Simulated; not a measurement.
Reaction (cleavage of the Si–Al bond): `C[BH][AlH][SiH2]C` + `BN` → `BN[SiH2]C` + `C[BH][AlH2]`

Gas-phase electronic energies from the program, PBE0-D4/def2-TZVP geometries. CBS: MP2 limit from def2 TZ/QZ plus the TZ coupled-cluster correction, frozen cores. This one scheme is used for every species. DFT in def2-TZVPP. One conformer a species, not always the lowest.

`C[BH][AlH][SiH2]C`:

Z-matrix (Å, degrees):
```
C
B 1 1.559
H 1 1.105 2 103.2
H 1 1.091 2 117.4 3 116.8
H 1 1.094 2 113.9 3 -113.0
Al 2 2.125 1 126.9 3 -97.5
H 2 1.208 1 115.2 3 76.8
Si 6 2.469 2 121.4 1 83.5
H 6 1.599 2 121.2 1 -97.5
C 8 1.886 6 114.2 2 -1.2
H 8 1.496 6 109.9 2 121.3
H 8 1.497 6 109.4 2 -123.2
H 10 1.092 8 110.8 6 60.3
H 10 1.092 8 111.1 6 -179.5
H 10 1.093 8 110.8 6 -59.3
```

`BN`:

Z-matrix (Å, degrees):
```
B
N 1 1.385
H 1 1.197 2 119.0
H 1 1.197 2 119.0 3 -180.0
H 2 1.006 1 123.2 3 -0.0
H 2 1.006 1 123.2 3 180.0
```

`BN[SiH2]C`:

Cartesian coordinates in Å:
```
B 0.580 -1.549 -1.456
N 0.891 -0.469 -0.626
Si 0.095 -0.033 0.870
C -0.965 1.487 0.672
H 1.200 -1.720 -2.467
H -0.308 -2.288 -1.138
H 1.647 0.131 -0.928
H 1.141 0.232 1.897
H -0.721 -1.203 1.277
H -1.436 1.753 1.622
H -0.370 2.343 0.342
H -1.753 1.316 -0.065
```

`C[BH][AlH2]`:

Z-matrix (Å, degrees):
```
C
B 1 1.558
H 1 1.094 2 114.3
H 1 1.091 2 117.4 3 130.8
H 1 1.106 2 102.6 3 -113.0
Al 2 2.128 1 127.0 3 -149.9
H 2 1.207 1 115.2 3 34.1
H 6 1.597 2 121.8 1 -85.9
H 6 1.596 2 121.4 1 95.4
```

| level | ΔE (eV) |
| --- | --- |
| r2SCAN-D4 | -0.33 |
| MP2/CBS(def2) | -0.51 |

Question: What does CCSD(T)/CBS give? (Best estimate.)

Answer: The calculation gave: -0.42 eV. The listed levels differ from it by 0.09, -0.09 eV.

Largest T1 diagnostic among the species: 0.012.

In def2-TZVPP, CCSD(T) changes the Hartree–Fock value by +0.19 eV (the triples alone add +0.03 eV) and MP2 changes it by +0.11 eV. From PBE to PBE0 (25 % exact exchange), in def2-TZVPP and without D4, ΔE moves by −0.08 eV.

CCSD(T)/CBS has its own doubt, a few kJ/mol and more with outer-core shells, so smaller differences from it don't rank the levels.

Wall times of runs on species here (6 to 15 atoms): PBE0-D4/def2-TZVPP single point (4 runs), 0.65 to 5.5 s each on 2 to 4 threads; r2SCAN-D4/def2-TZVPP single point (4 runs), 1.1 to 8 s each on 2 to 4 threads; CCSD(T)/def2-TZVPP single point (4 runs), 2.1 s to 22 min each on 2 to 4 threads, plus one NVIDIA H100 GPU for one of the runs; PBE0-D4/def2-TZVP relaxation (4 runs), 3.3 s to 2.1 min each on 2 to 4 threads; PBE0-D4/def2-TZVP vibrational analysis (3 runs), 9 s to 3.8 min each on 2 threads. They ran on AMD EPYC 9R45 or Arm Neoverse V1 (where recorded). Some hosts and some GPUs were shared with other jobs. The program was a development build.
